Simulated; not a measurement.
Starting geometry of a relaxation: [Al(Et)2]+, multiplicity 1.

```xyz
15

Al    -0.0896     0.0267     0.2048
C      1.5432    -0.8254     1.0037
C      1.6529    -2.3141     0.7272
H      1.5450    -0.6513     2.0574
H      2.4511    -0.2827     0.6099
H      1.6447    -2.5015    -0.3686
H      0.7345    -2.8837     1.1277
H      2.5026    -2.7069     1.1264
C     -1.7146     0.8210    -0.5588
C     -1.4421     2.2967    -1.0630
H     -2.5202     0.8688     0.1678
H     -2.0600     0.2067    -1.3701
H     -0.6948     2.3108    -1.8563
H     -1.1475     2.9599    -0.2900
H     -2.4052     2.6750    -1.5183
```
Charge +1, spin multiplicity 1.

Level of theory: PBE0/def2-TZVP, unrestricted.

After 7 energy evaluations the energy has fallen by 8.68 kcal/mol and the intended bonds are there, in a shape that is linear. The end point (C2): very flat minimum (lowest mode 6i cm⁻¹; its symmetry is not resolved).

Final geometry:
Bond lengths (Å): Al1–C2 1.927, Al1–C9 1.927, C2–C3 1.536, C2–H4 1.097, C2–H5 1.097, C3–H6 1.091, C3–H7 1.091, C3–H8 1.091, C9–C10 1.536, C9–H11 1.097, C9–H12 1.097, C10–H13 1.091, C10–H14 1.091, C10–H15 1.091; angles (°): C2–Al1–C9 179.2, Al1–C2–C3 114.7, Al1–C2–H4 106.6, Al1–C2–H5 106.5, C3–C2–H4 111.3, C3–C2–H5 111.3, H4–C2–H5 105.8, C2–C3–H6 112.4, C2–C3–H7 112.3, C2–C3–H8 109.2, H6–C3–H7 108.2, H6–C3–H8 107.2, H7–C3–H8 107.2, Al1–C9–C10 114.7, Al1–C9–H11 106.6, Al1–C9–H12 106.5, C10–C9–H11 111.3, C10–C9–H12 111.3, H11–C9–H12 105.8, C9–C10–H13 112.4, C9–C10–H14 112.3, C9–C10–H15 109.2, H13–C10–H14 108.2, H13–C10–H15 107.2, H14–C10–H15 107.2.

No other multiplicity that converged ends lower. At the end point <S²> = 0.00. Bonds are judged by distance (1.2 times the sum of covalent radii, 1.32 for bridging hydrogen, 1.5 where pieces are held stiffly; atoms across a flat four-ring of two O, N, S or halogen bridges, and doubly bridged s-block atoms, are not joined).
